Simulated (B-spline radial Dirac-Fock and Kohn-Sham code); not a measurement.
**X-ray scattering factor of Cf⁵⁷⁺**

System: the Cf⁵⁷⁺ ion, [Kr] 4d5.

Input of the calculation (task.json; shells as n, l, electrons):

```json
{"items": [{
  "Z": 98,
  "q": 57,
  "cfg": [[1, 0, 2], [2, 0, 2], [2, 1, 6], [3, 0, 2], [3, 1, 6], [3, 2, 10], [4, 0, 2], [4, 1, 6], [4, 2, 5]],
  "A": 251,
  "rrms": 5.8435,
  "do": ["scatter"],
  "s": [0.0, 0.05, 0.1, 0.15, 0.2, 0.25, 0.3, 0.35, 0.4, 0.45, 0.5, 0.6, 0.7, 0.8, 0.9, 1.0, 1.1, 1.2, 1.4, 1.6, 1.8, 2.0, 2.5, 3.0, 3.5, 4.0, 5.0, 6.0],
  "pz": [0, 0.1, 0.2, 0.3, 0.4, 0.5, 0.6, 0.8, 1.0, 1.2, 1.4, 1.6, 1.8, 2.0, 2.5, 3.0, 4.0, 5.0, 7.0, 10.0, 15.0, 20.0, 30.0, 40.0, 60.0, 100.0],
  "hv_scatter": [2000, 10000, 17479.3, 20000, 50000, 100000, 500000, 1000000]
}]}
```

Command: `python xray_run.py task.json out`

Model: configuration-average Dirac-Fock orbitals. Program: a B-spline atomic structure program. f₀ is the Fourier transform of the spherical electron density, S the Waller-Hartree incoherent function, and s = sin θ/λ. The electron scattering factor follows from the Mott-Bethe formula f_e = 0.023934 Å⁻¹·(Z − f₀)/s².

| s (Å⁻¹) | f₀ | S | f_e (Å) |
| --- | --- | --- | --- |
| 0 | 41.000 | 0.000 | – |
| 0.05 | 40.972 | 0.025 | 545.967 |
| 0.1 | 40.887 | 0.100 | 136.695 |
| 0.15 | 40.746 | 0.224 | 60.903 |
| 0.2 | 40.549 | 0.395 | 34.376 |
| 0.25 | 40.300 | 0.612 | 22.096 |
| 0.3 | 39.998 | 0.872 | 15.425 |
| 0.35 | 39.646 | 1.173 | 11.401 |
| 0.4 | 39.247 | 1.512 | 8.789 |
| 0.45 | 38.802 | 1.885 | 6.997 |
| 0.5 | 38.316 | 2.289 | 5.714 |
| 0.6 | 37.228 | 3.174 | 4.040 |
| 0.7 | 36.012 | 4.138 | 3.028 |
| 0.8 | 34.695 | 5.154 | 2.367 |
| 0.9 | 33.306 | 6.198 | 1.912 |
| 1 | 31.874 | 7.248 | 1.583 |
| 1.1 | 30.425 | 8.290 | 1.337 |
| 1.2 | 28.984 | 9.312 | 1.147 |
| 1.4 | 26.207 | 11.271 | 0.877 |
| 1.6 | 23.672 | 13.102 | 0.695 |
| 1.8 | 21.448 | 14.805 | 0.565 |
| 2 | 19.549 | 16.386 | 0.469 |
| 2.5 | 16.026 | 19.812 | 0.314 |
| 3 | 13.599 | 22.529 | 0.224 |
| 3.5 | 11.631 | 24.707 | 0.169 |
| 4 | 9.890 | 26.541 | 0.132 |
| 5 | 7.195 | 29.545 | 0.087 |
| 6 | 5.662 | 31.864 | 0.061 |

f₀ starts at the number of electrons, 41, and has fallen to half at s ≈ 1.90 Å⁻¹. The sum of ⟨r²⟩ over the electrons is 1.543 bohr². For an ion f_e diverges as s goes to zero, because of the net charge.
